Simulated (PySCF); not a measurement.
Several molecules and their computed UV-vis stick spectra, shuffled. Method used: PySCF, TDDFT CAM-B3LYP/def2-SVPD, vertical, gas phase, core orbitals frozen in the response. Geometries: PBE0-D3(BJ)/def2-SVP; one conformer of each isolated species. Triplets are in the Tamm–Dancoff approximation. Ions are computed without counter-ions or solvent.

A. `CC(C)(C)[P@](C)(=O)P`
B. `C=C[P@@H+](CC)C(F)=C(F)F`
C. `[H]B([H])OC(C)C`

Lowest singlet levels (six at most, fewer where fewer were computed) with oscillator strengths:

1. 6.07 eV (f 0.045); 6.32 eV (f 0.117); 6.69 eV (f 0.195); 7.21 eV (f 0.309); 7.36 eV (f 0.077); 7.58 eV (f 0.013); T1 4.02 eV
2. 6.30 eV (f 0.023); 6.40 eV (f 0.121); 6.74 eV (f 0.197); 6.82 eV (f 0.012); 7.23 eV (f 0.003); 7.31 eV (f 0.014); T1 5.11 eV
3. 6.30 eV (f 0.000); 8.02 eV (f 0.004); 8.22 eV (f 0.193); 8.43 eV (f 0.038); 8.95 eV (f 0.040); 9.07 eV (f 0.036); T1 5.73 eV

Question: Match each spectrum to its molecule.

Answer: 1 = B, 2 = A, 3 = C.
- A: S1 at 6.30 eV, HOMO→LUMO+2 (78%), HOMO→LUMO (10%); Löwdin shares by element: HOMO phosphorus 45%, oxygen 41%; LUMO phosphorus 22% or more, carbon 18% or more, hydrogen 6% or more (atoms not listed hold the other 54%); HOMO -8.33 and LUMO 0.92 eV.
- B: S1 at 6.07 eV, HOMO→LUMO (74%), HOMO→LUMO+2 (12%); Löwdin shares by element: HOMO carbon 54% or more, fluorine 25% or more (atoms not listed hold the other 21%); LUMO carbon 62% or more, phosphorus 12% (atoms not listed hold the other 26%); HOMO -13.57 and LUMO -4.66 eV.
- C: S1 at 6.30 eV, HOMO→LUMO (95%); Löwdin shares by element: HOMO oxygen 33%, hydrogen 30% or more, boron 27%; LUMO boron 44%, oxygen 25%, hydrogen 24% or more; HOMO -9.94 and LUMO 0.72 eV.
A and C have S1 within 0.01 eV of each other; their strongest listed levels stand at 6.74 eV (f 0.197) and 8.22 eV (f 0.193).

Run times: 3 timed runs behind this (TDDFT CAM-B3LYP/def2-SVPD; inputs of 14 to 22 atoms) took 28 s to 12 min of wall time each, on one thread of Arm Neoverse N1 or Arm Neoverse V1. The hosts were shared with other jobs, which can slow a run.
